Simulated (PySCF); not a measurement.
Compound: C3H11FSi2.
SMILES with atom numbers: `[F:1][CH2:2][SiH2:3][CH2:4][CH2:5][SiH3:6]` (hydrogens: H7, H8 on C2; H9, H10 on Si3; H11, H12 on C4; H13, H14 on C5; H15, H16, H17 on Si6)

A linear-response calculation (PySCF, def2-SVPD basis, gas phase, vertical, core orbitals frozen in the response) gave these numbers; the functional is withheld.

Orbital energies (eV): HOMO-3 -9.22, HOMO-2 -9.19, HOMO-1 -8.52, HOMO -7.75, LUMO 0.01, LUMO+1 0.25, LUMO+2 0.57.

```json
{"state": "S1", "E (eV)": "6.87", "f": "0.0003", "main configurations (H = HOMO, L = LUMO)": "H→L (99%)"}
{"state": "S2", "E (eV)": "7.15", "f": "0.055", "main configurations (H = HOMO, L = LUMO)": "H→L+1 (95%)"}
{"state": "S3", "E (eV)": "7.43", "f": "0.035", "main configurations (H = HOMO, L = LUMO)": "H→L+2 (85%)"}
{"state": "S4", "E (eV)": "7.75", "f": "0.029", "main configurations (H = HOMO, L = LUMO)": "H-1→L (59%), H-1→L+2 (12%), H-1→L+1 (10%)"}
{"state": "S5", "E (eV)": "7.79", "f": "0.096", "main configurations (H = HOMO, L = LUMO)": "H→L+3 (78%), H-1→L+1 (14%)"}
{"state": "S6", "E (eV)": "7.84", "f": "0.074", "main configurations (H = HOMO, L = LUMO)": "H-1→L+1 (54%), H→L+5 (20%), H-1→L (15%)"}
```

Triplets (Tamm–Dancoff): T1 6.61 eV, H→L (92%); T2 6.92 eV, H→L+1 (71%), H→L+2 (13%); T3 7.11 eV, H→L+2 (52%), H→L+1 (19%), H-1→L (9%); T4 7.37 eV, H→L+2 (22%), H-1→L+2 (22%), H-1→L (17%).

Vertical ionisation energy by ΔSCF with the same functional: 9.67 eV. Mean static polarisability: 96.3 au.

**Question.** Name the functional.
A. B3LYP
B. PBE
C. wB97X-D
D. HF

**Answer.** A. B3LYP is a global hybrid with 20% exact exchange. In this run −ε(HOMO) = 7.75 eV differs from the ΔSCF value by -1.92 eV, and S1 differs from the orbital gap of 7.76 eV by -0.89 eV. The ratio −ε(HOMO)/IP is 0.80. Usual ranges for neutral molecules in this basis: 0.67 to 0.83 with B3LYP, 0.5 to 0.7 with PBE, 0.89 to 0.99 with wB97X-D; with Hartree–Fock the ratio is 1 or more (Koopmans' value less the relaxation energy is the ΔSCF value). The other options: PBE, a GGA without exact exchange; HF, time-dependent Hartree–Fock, 100% exact exchange; wB97X-D, range-separated, 22% exact exchange at short range and 100% at long range (ω = 0.2 bohr⁻¹).

Theory: TDDFT B3LYP/def2-SVPD, vertical, gas phase, core orbitals frozen in the response in PySCF 2.14.0, density-fitted response routines. The structure is a single PBE0-D3(BJ)/def2-SVP conformer in the gas phase; no vibrational or solvent corrections.

The values belong to the conformer `[F:1][CH2:2][SiH2:3][CH2:4][CH2:5][SiH3:6]`: F1–C2–Si3–C4 -55°, C2–Si3–C4–C5 176°, Si3–C4–C5–Si6 -179°.

Cost: the TDDFT B3LYP/def2-SVPD run behind this (17 atoms in its input) took 1.7 min of wall time on one thread (processor not recorded).
